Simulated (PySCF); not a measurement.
Isomers of C4H5F3O3.

All values: PBE0/pcSseg-1 (PySCF) at GFN2-xTB geometries, gas phase, one conformer each.

(1) Rank by the highest IAO charge on any atom, lowest value first.
A. `[CH3:1][O:2][C:3](=[O:4])[CH2:5][O:6][C:7]([F:8])([F:9])[F:10]` with C1–O2–C3–O4 0°, O2–C3–C5–O6 166°, C3–C5–O6–C7 -84°
B. `[CH3:1][O:2][C@H:3]([C:4](=[O:5])[OH:6])[C:7]([F:8])([F:9])[F:10]` with C1–O2–C3–C4 -170°, O2–C3–C4–O5 116°, C3–C4–O6–H 178°
C. `[F:1][C:2]([F:3])([F:4])[CH:5]1[O:6][CH2:7][O:8][CH2:9][O:10]1` with C2–C5–O6–C7 174°, C5–O6–C7–O8 -55°, O6–C7–O8–C9 56°, C7–O8–C9–O10 -56°

(2) Rank by dipole moment, highest first.
A. `[F:1][C:2]([F:3])([F:4])[CH:5]1[O:6][CH2:7][O:8][CH2:9][O:10]1` with C2–C5–O6–C7 174°, C5–O6–C7–O8 -55°, O6–C7–O8–C9 56°, C7–O8–C9–O10 -56°
B. `[CH3:1][O:2][C@H:3]([C:4](=[O:5])[OH:6])[C:7]([F:8])([F:9])[F:10]` with C1–O2–C3–C4 -170°, O2–C3–C4–O5 116°, C3–C4–O6–H 178°
C. `[O:1]=[C:2]([OH:3])[CH2:4][CH2:5][O:6][C:7]([F:8])([F:9])[F:10]` with O1–C2–O3–H 0°, O1–C2–C4–C5 0°, C2–C4–C5–O6 180°, C4–C5–O6–C7 180°
D. `[F:1][C:2]([F:3])([F:4])[O:5][CH:6]1[O:7][CH2:8][CH2:9][O:10]1` with C2–O5–C6–O7 -152°, O5–C6–O7–C8 -85°, C6–O7–C8–C9 -20°, O7–C8–C9–O10 1°, C8–C9–O10–C6 18°
E. `[CH3:1][O:2][C:3](=[O:4])[CH2:5][O:6][C:7]([F:8])([F:9])[F:10]` with C1–O2–C3–O4 0°, O2–C3–C5–O6 166°, C3–C5–O6–C7 -84°

(3) Rank by HOMO energy, lowest first.
A. `[CH3:1][O:2][C@H:3]([C:4](=[O:5])[OH:6])[C:7]([F:8])([F:9])[F:10]` with C1–O2–C3–C4 -170°, O2–C3–C4–O5 116°, C3–C4–O6–H 178°
B. `[F:1][C:2]([F:3])([F:4])[O:5][CH:6]1[O:7][CH2:8][CH2:9][O:10]1` with C2–O5–C6–O7 -152°, O5–C6–O7–C8 -85°, C6–O7–C8–C9 -20°, O7–C8–C9–O10 1°, C8–C9–O10–C6 18°
C. `[O:1]=[C:2]([OH:3])[CH2:4][CH2:5][O:6][C:7]([F:8])([F:9])[F:10]` with O1–C2–O3–H 0°, O1–C2–C4–C5 0°, C2–C4–C5–O6 180°, C4–C5–O6–C7 180°

## Answers

(1) B (+0.786 e), C (+0.817 e), A (+0.949 e).

(2) E (4.15 D), D (3.93 D), A (3.52 D), C (3.34 D), B (1.51 D).

(3) C (-8.68 eV), B (-8.55 eV), A (-8.29 eV).

All values together:

```tsv
SMILES	μ (D)	HOMO (eV)	LUMO (eV)	lowest IAO charge (e)	highest IAO charge (e)	lowest Hirshfeld charge (e)	highest Hirshfeld charge (e)
CO[C@H](C(=O)O)C(F)(F)F	1.51	-8.29	-0.39	-0.456 (O)	+0.786 (C)	-0.260 (O)	+0.251 (C)
FC(F)(F)OC1OCCO1	3.93	-8.55	1.17	-0.401 (O)	+0.947 (C)	-0.165 (O)	+0.304 (C)
FC(F)(F)C1OCOCO1	3.52	-8.65	1.23	-0.392 (O)	+0.817 (C)	-0.150 (O)	+0.251 (C)
O=C(O)CCOC(F)(F)F	3.34	-8.68	-0.15	-0.477 (O)	+0.950 (C)	-0.262 (O)	+0.310 (C)
COC(=O)COC(F)(F)F	4.15	-8.54	-0.15	-0.436 (O)	+0.949 (C)	-0.250 (O)	+0.311 (C)
```

Conformers: `[CH3:1][O:2][C@H:3]([C:4](=[O:5])[OH:6])[C:7]([F:8])([F:9])[F:10]` with C1–O2–C3–C4 -170°, O2–C3–C4–O5 116°, C3–C4–O6–H 178°; `[F:1][C:2]([F:3])([F:4])[O:5][CH:6]1[O:7][CH2:8][CH2:9][O:10]1` with C2–O5–C6–O7 -152°, O5–C6–O7–C8 -85°, C6–O7–C8–C9 -20°, O7–C8–C9–O10 1°, C8–C9–O10–C6 18°; `[F:1][C:2]([F:3])([F:4])[CH:5]1[O:6][CH2:7][O:8][CH2:9][O:10]1` with C2–C5–O6–C7 174°, C5–O6–C7–O8 -55°, O6–C7–O8–C9 56°, C7–O8–C9–O10 -56°; `[O:1]=[C:2]([OH:3])[CH2:4][CH2:5][O:6][C:7]([F:8])([F:9])[F:10]` with O1–C2–O3–H 0°, O1–C2–C4–C5 0°, C2–C4–C5–O6 180°, C4–C5–O6–C7 180°; `[CH3:1][O:2][C:3](=[O:4])[CH2:5][O:6][C:7]([F:8])([F:9])[F:10]` with C1–O2–C3–O4 0°, O2–C3–C5–O6 166°, C3–C5–O6–C7 -84°.

Time and hardware: 5 timed runs behind this (PBE0/pcSseg-1 NMR shielding; inputs of 15 atoms) took 27 to 84 s of wall time each (median 49 s), on one thread of various AMD EPYC, Arm Neoverse and Intel Xeon processors (where recorded). Some hosts were shared with other jobs.
